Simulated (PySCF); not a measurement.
Job file and geometry (Å, from PBE0-D3(BJ)/def2-SVP) of an NMR shielding run on SMILES [CH3][Nb+]1234([CH3])(=[O])<-[cH]5[cH]->1[cH]->2[cH-]->3[cH]->45, C₇H₁₁NbO, PySCF, GIAO PBE0/pcSseg-1 Nb:def2-TZVP NMR shielding, core potentials past Kr, else non-relativistic, gas phase; density fitting, a coarse starting grid and PySCF grid level 2 are the driver's defaults:

```
$ OMP_NUM_THREADS=1 python probes_run.py task.json out

{"job": {"kind": "nmr", "xc": "PBE0", "basis": {"default": "pcSseg-1", "Nb": "def2-TZVP"}}, "charge": 0, "multiplicity": 1}
Nb     0.469233    -0.010891    -0.655489
C      0.692882    -1.122194     1.507377
C     -0.678054    -0.744138     1.516341
C     -0.740039     0.661079     1.517533
C      0.589249     1.159905     1.504508
C      1.477587     0.056577     1.533341
H      1.074921    -2.142777     1.494030
H     -1.525262    -1.426914     1.492891
H     -1.643101     1.269055     1.488956
H      0.877843     2.210530     1.492001
H      2.565060     0.105405     1.531210
O      1.993015    -0.041375    -1.420939
C     -0.497936     1.738884    -1.479327
H     -1.561863     1.804027    -1.196288
H     -0.424841     1.606908    -2.575112
H     -0.012620     2.696903    -1.233788
C     -0.563715    -1.730189    -1.467409
H     -1.639101    -1.725014    -1.221054
H     -0.144175    -2.703351    -1.165799
H     -0.446664    -1.648278    -2.563644
```

Q: Write the output of this run.

A: 
```
coarse grid: 76808 points
cycle   1  E = -399.8869839356  dE =  1.432e-01  |g| = 4.604e+00  |ddm| = 6.173e+00
cycle   2  E = -340.1442400577  dE =  5.974e+01  |g| = 9.240e+00  |ddm| = 5.451e+01
cycle   3  E = -402.1541808808  dE = -6.201e+01  |g| = 3.181e+00  |ddm| = 5.462e+01
cycle   4  E = -402.0745123086  dE =  7.967e-02  |g| = 4.009e+00  |ddm| = 4.464e+00
cycle   5  E = -404.8366993661  dE = -2.762e+00  |g| = 1.208e+00  |ddm| = 2.494e+00
cycle   6  E = -404.8755745510  dE = -3.888e-02  |g| = 1.207e+00  |ddm| = 1.578e+00
cycle   7  E = -405.1749568895  dE = -2.994e-01  |g| = 1.710e-01  |ddm| = 7.239e-01
cycle   8  E = -405.1805438096  dE = -5.587e-03  |g| = 6.323e-02  |ddm| = 1.562e-01
cycle   9  E = -405.1812644019  dE = -7.206e-04  |g| = 2.853e-02  |ddm| = 7.875e-02
cycle  10  E = -405.1814708622  dE = -2.065e-04  |g| = 6.860e-03  |ddm| = 3.317e-02
cycle  11  E = -405.1814812273  dE = -1.037e-05  |g| = 2.569e-03  |ddm| = 8.685e-03
cycle  12  E = -405.1814829205  dE = -1.693e-06  |g| = 4.741e-04  |ddm| = 2.435e-03
final grid: 163160 points
cycle  13  E = -405.1814554311  dE = -9.236e-08  |g| = 7.317e-04  |ddm| = 2.856e-03
cycle  14  E = -405.1814549972  dE =  4.339e-07  |g| = 1.684e-03  |ddm| = 1.324e-03
cycle  15  E = -405.1814555031  dE = -5.060e-07  |g| = 4.430e-04  |ddm| = 1.004e-03
cycle  16  E = -405.1814555449  dE = -4.175e-08  |g| = 3.657e-05  |ddm| = 3.248e-04
cycle  17  E = -405.1814555452  dE = -3.000e-10  |g| = 1.487e-05  |ddm| = 4.797e-05
converged SCF energy = -405.1814555452

GIAO shielding tensors (ppm)
atom      isotropic    diamagn.    paramagn.     s11        s22        s33       span
  0 Nb         nan         nan         nan        nan        nan        nan        nan
  1 C       72.593     255.739    -183.146     11.278     51.647    154.855    143.577
  2 C       65.833     252.839    -187.006     -3.154     42.552    158.101    161.255
  3 C       65.472     252.942    -187.470     -3.206     41.201    158.421    161.627
  4 C       71.690     255.283    -183.593     10.604     49.251    155.214    144.610
  5 C       81.138     258.147    -177.009     19.628     64.349    159.438    139.810
  6 H       25.311      32.925      -7.614     22.366     24.710     28.858      6.492
  7 H       24.685      32.641      -7.956     22.134     24.586     27.334      5.200
  8 H       24.753      32.550      -7.797     21.927     24.815     27.518      5.591
  9 H       25.205      32.905      -7.700     22.466     24.596     28.552      6.086
 10 H       26.006      33.033      -7.027     22.279     24.998     30.741      8.462
 11 O     -580.394     402.558    -982.951  -1006.939   -949.890    215.646   1222.585
 12 C      149.748     254.364    -104.616     92.016    169.001    188.227     96.211
 13 H       30.552      31.490      -0.939     27.687     30.612     33.357      5.670
 14 H       30.301      29.525       0.776     27.776     29.343     33.785      6.009
 15 H       30.869      29.989       0.880     26.965     30.992     34.650      7.685
 16 C      151.065     254.200    -103.134     93.791    170.894    188.510     94.719
 17 H       30.653      31.456      -0.803     27.728     30.769     33.463      5.735
 18 H       30.984      30.114       0.870     27.015     31.141     34.795      7.780
 19 H       30.145      29.522       0.623     27.741     29.094     33.600      5.859
```

Q: Turn these shieldings into chemical shifts. Shifts are taken against calculated references (same method and geometry level): TMS for ¹³C (184.41 ppm), ¹H (31.27 ppm); ¹⁷O (334.56 ppm) against H2O.

A: Averaging equivalent atoms: C 1/2/3/4/5: 113.1; C 12/16: 34.0; H 6/7/8/9/10: 6.07; H 13/14/15/17/18/19: 0.68; O 11: 915.0 ppm. No reference was computed at this level for Nb. Unscaled 17O shifts of doubly bonded oxygen tend to come out too high, by tens of ppm or more. Experimental scales use liquid or dissolved standards, which lie at an offset from isolated H2O (liquid H2O: subtract about 36 ppm).

Nb is described by an effective core potential, so it has no shielding of its own here; spin–orbit effects on the atoms bonded to it, which can be large, are absent, and the values of these neighbours are rough. The averaged C atoms aren't alike in the static structure (σ from 65 to 81 ppm); the average presumes fast exchange among these sites.

Size and cost of the density-fitted run: 231 basis functions, 97 s wall time on 1 thread of an Intel Xeon Platinum 8259CL, shared host; peak memory 1.3 GiB.
